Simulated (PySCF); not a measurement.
H3BN (SMILES B=[NH2+]), charge +1, singlet, geometry from GFN2-xTB; PySCF with CAMB3LYP/STO-3G.

Starting point, a job that works:

Here is a job for PySCF.
```python
from pyscf import gto, scf, dft

mol = gto.M(
    atom='''
B     0.72191147   -0.07271956    0.28604142
N    -0.47574358    0.04792259   -0.18850285
H     1.78645177   -0.17995280    0.70784191
H    -0.95409398    0.93158201   -0.39777808
H    -1.11171008   -0.72348951   -0.42075099
''',
    basis='sto-3g',
    charge=1,
    verbose=5,
)

mf = dft.RKS(mol)
mf.xc = 'camb3lyp'
mf.kernel()
```

It converges to -80.04393 Eh.

Edit:
```diff
     basis='sto-3g',
-    charge=1,
+    charge=2,
 )
```

Task: Predict the outcome of the edited job.

Result: The charge was typed as 2. The program stops before any SCF cycle: `RuntimeError: Electron number 13 and spin 0 are not consistent`.

Edit:
```diff
-H    -1.11171008   -0.72348951   -0.42075099
+H    -1,11171008   -0.72348951   -0.42075099
 ''',
```

Task: What happens when this is run?

Result: A coordinate of atom 5 has a decimal comma. The run doesn't converge: `SCF not converged.`.

Edit:
```diff
     atom='''
-B     0.72191147   -0.07271956    0.28604142
-N    -0.47574358    0.04792259   -0.18850285
-H     1.78645177   -0.17995280    0.70784191
-H    -0.95409398    0.93158201   -0.39777808
-H    -1.11171008   -0.72348951   -0.42075099
+B     1.36421496   -0.13742005    0.54053994
+N    -0.89902507    0.09056057   -0.35621876
+H     3.37590458   -0.34006151    1.33762735
+H    -1.80297632    1.76043486   -0.75169163
+H    -2.10082758   -1.36719703   -0.79510414
 ''',
```

Task: What does the program do after this edit?

Result: Coordinates in bohr were typed where the program reads ångström. The run ends without an error, but with the wrong result: -79.22293 Eh against -80.04393 Eh for the correct input (515.2 kcal/mol). Signs: nuclear repulsion 15.11 Eh in place of 28.56 Eh.

Edit:
```diff
-H    -1.11171008   -0.72348951   -0.42075099
+Hh    -1.11171008   -0.72348951   -0.42075099
 ''',
```

Task: Predict the outcome of the edited job.

Result: The element symbol of atom 5 was typed as Hh. The program stops before any SCF cycle: `RuntimeError: Unsupported atom symbol HH`.

Edit:
```diff
 mf.xc = 'camb3lyp'
+mf.disp = 'd3-bj'
 mf.kernel()
```

Task: What happens when this is run?

Result: The dispersion key is misspelt. The program stops before any SCF cycle: `ValueError: Unknown dispersion version d3-bj.`.
